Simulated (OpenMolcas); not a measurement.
Pa4+: moving the ligands

Pa4+ with 8 ligands (oxide) in square antiprismatic coordination (D4d) at 2.39 Å, a polar angle of 59.6° against the regular 57.3°. A charge of +1.5 e stands 3.2 Å behind each ligand. Ligand basis ANO-RCC-VDZP.
```
Pa    0.0000    0.0000    0.0000
O     1.9043    0.7888    1.2097
O    -0.7888    1.9043    1.2097
O    -1.9043   -0.7888    1.2097
O     0.7888   -1.9043    1.2097
O     1.9043   -0.7888   -1.2097
O     0.7888    1.9043   -1.2097
O    -1.9043    0.7888   -1.2097
O    -0.7888   -1.9043   -1.2097
```

```
Program             : OpenMolcas 26.06
Method              : SS-CASPT2, IPEA 0.25 Eh, imaginary shift 0.1 Eh (closed shells correlated: 6s 6p and the ligand valence shells)
Basis               : ANO-RCC-VDZP [8s7p5d3f1g]
Scalar Hamiltonian  : DKH2, point nucleus
Active space        : 1 electron in 7 orbitals (5f)
State averaging     : 2S+1 = 2 odd, 7 roots
Spin-orbit coupling : state interaction with AMFI integrals over the reference wave functions
```

Runs around this geometry, states. Energies in cm-1 above the lowest state or level, χT in cm3 K/mol.

```json
{"R (Å)": "2.28", "Ground state": "2S+1 = 2", "First state of that spin": "540", "First gap with spin-orbit (degeneracies)": "1650 (2, 2)", "Width of lowest J": "1679", "χT at 300 K": "0.464"}
{"R (Å)": "2.39", "Ground state": "2S+1 = 2", "First state of that spin": "57", "First gap with spin-orbit (degeneracies)": "1460 (2, 2)", "Width of lowest J": "1748", "χT at 300 K": "0.497"}
{"R (Å)": "2.47", "Ground state": "2S+1 = 2", "First state of that spin": "27", "First gap with spin-orbit (degeneracies)": "1380 (2, 2)", "Width of lowest J": "1758", "χT at 300 K": "0.510"}
```

Over all roots computed the reference weight is 0.57 in R = 2.28, 0.57 in R = 2.39, 0.57 in R = 2.47; a low but even weight reflects the number of correlated electrons. The oxide ions are held by bare point charges, a crude embedding. Splittings of an f shell from a small cluster at a set distance can be off by tens of per cent, mostly too small. No measured value stands beside these numbers; the geometry is a model, was not optimised and need not be the one that this ion takes.

A state without a sure symmetry label is named by its multiplicity alone.

Run times: 3 timed runs behind this (inputs of 9 atoms) took 3.5 to 3.6 min of wall time each, on one thread of Arm Neoverse V2. Launch command: `OMP_NUM_THREADS=1 MOLCAS_MEM=2457 MOLCAS_PROJECT=a pymolcas a.inp > a.log`. The hosts were shared, so the times are rough.
